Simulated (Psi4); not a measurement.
H6AlFSi2, singlet, at the geometry of the source list.

Psi4 was given this input:
```
memory 2 GB

molecule {
0 1
Al   -0.59970000   -0.41370000    0.02180000
F    -1.97500000   -1.35290000    0.08270000
Si   -0.89560000    1.60310000   -1.29700000
H     0.22740000    1.89110000   -2.21830000
H    -1.02560000    2.84330000   -0.49830000
H    -2.09850000    1.58760000   -2.16150000
Si    1.24510000   -1.36590000    1.28020000
H     2.00080000   -0.36980000    2.07440000
H     2.28470000   -2.02390000    0.45660000
H     0.83650000   -2.39880000    2.25930000
}

set {
  basis cc-pvdz
  freeze_core true
}

energy('dlpno-mp2')
print_variables()
```

Q: Estimate the MP2 correlation energy that DLPNO-MP2/cc-pVDZ (Psi4) returns for this input.

A: -0.4533 Eh

Q: Estimate the nuclear repulsion energy that DLPNO-MP2/cc-pVDZ returns for this input.

A: 238.5209 Eh

Q: Give the number of basis functions at the level DLPNO-MP2/cc-pVDZ.

A: 98

Q: Give the total energy at the level DLPNO-MP2/cc-pVDZ.

A: -923.2256 Eh
